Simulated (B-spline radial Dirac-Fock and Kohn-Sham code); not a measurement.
# Elastic scattering of 2.18 keV electrons by the Np atom

Model: relativistic (Dirac) partial waves in the static field of the Dirac-Fock atom with Furness-McCarthy exchange, without polarisation or absorption potentials. Program: a radial B-spline solver.

| θ (°) | dσ/dΩ (a₀²/sr) | Sherman function |
| --- | --- | --- |
| 5 | 83.4 | 0.000 |
| 10 | 13.4 | 0.000 |
| 15 | 4.11 | 0.005 |
| 20 | 1.88 | 0.012 |
| 25 | 1.03 | 0.011 |
| 30 | 0.624 | -0.006 |
| 35 | 0.403 | -0.036 |
| 40 | 0.277 | -0.062 |
| 45 | 0.206 | -0.063 |
| 50 | 0.165 | -0.026 |
| 55 | 0.139 | 0.039 |
| 60 | 0.119 | 0.108 |
| 65 | 0.0995 | 0.163 |
| 70 | 0.0792 | 0.189 |
| 75 | 0.0586 | 0.170 |
| 80 | 0.0407 | 0.067 |
| 85 | 0.0296 | -0.154 |
| 90 | 0.0281 | -0.361 |
| 95 | 0.0372 | -0.343 |
| 100 | 0.0543 | -0.220 |
| 105 | 0.0742 | -0.109 |
| 110 | 0.0895 | -0.027 |
| 115 | 0.0938 | 0.038 |
| 120 | 0.0835 | 0.100 |
| 125 | 0.0599 | 0.176 |
| 130 | 0.0304 | 0.308 |
| 135 | 0.00690 | 0.702 |
| 140 | 0.00323 | -0.710 |
| 145 | 0.0316 | -0.338 |
| 150 | 0.0987 | -0.189 |
| 155 | 0.203 | -0.121 |
| 160 | 0.332 | -0.081 |
| 165 | 0.468 | -0.054 |
| 170 | 0.589 | -0.033 |
| 175 | 0.671 | -0.016 |

The total elastic cross section is 10.3 a₀², the first transport cross section 1.35 a₀² and the second, weighted with (3/2) sin²θ, 1.34 a₀². The mean deflection is ⟨1 − cos θ⟩ = 0.131, and 5.6 % of the collisions scatter beyond 90°.

On this grid of angles the cross section has minima near 90°, 140°.

Values without a named source are computed, but for edge energies of neutral atoms, which are taken from tables.
